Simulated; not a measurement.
Results of a calculation; reference values are marked as such.
Task: Valence configurations of Bk (all share [Rn]). Level of theory: Dirac Kohn-Sham, LDA (Slater exchange, Perdew-Wang correlation), spin-unpolarised, spherical densities, finite nucleus; open shells fill j = l - 1/2 first; Fermi nuclear charge, rms radius 5.82 fm (estimated from 0.836 A^(1/3) + 0.57 fm) (a radial shooting solver on a logarithmic mesh with Libxc functionals). Order these by energy: 5f7 6d2 7s2; 5f9 6d1 7s1; 5f8 6d2 7s1; 5f9 7p2; 5f8 7s2 7p1; 5f9.5 7s1.5; 5f9 7s2; 5f9 7s1 7p1.

Result: From the lowest, in eV above it: 5f9 7s2 0.000; 5f9.5 7s1.5 1.060; 5f9 7s1 7p1 2.778; 5f9 6d1 7s1 2.812; 5f8 7s2 7p1 3.741; 5f8 6d2 7s1 5.160; 5f9 7p2 5.717; 5f7 6d2 7s2 8.141. NIST lists [Rn] 5f9 7s2 as the ground configuration; this level of theory agrees among the configurations tried. The energies are those of spherical spin-averaged densities, not of single terms. No valid solution was reached for [Rn] 5f10 7s1; [Rn] 5f10.5 7s0.5.

Run times: 10 timed runs behind this (2 unconverged or failed) lasted 0.21 to 2.2 s of wall time each (median 0.23 s), on one thread (processor not recorded).
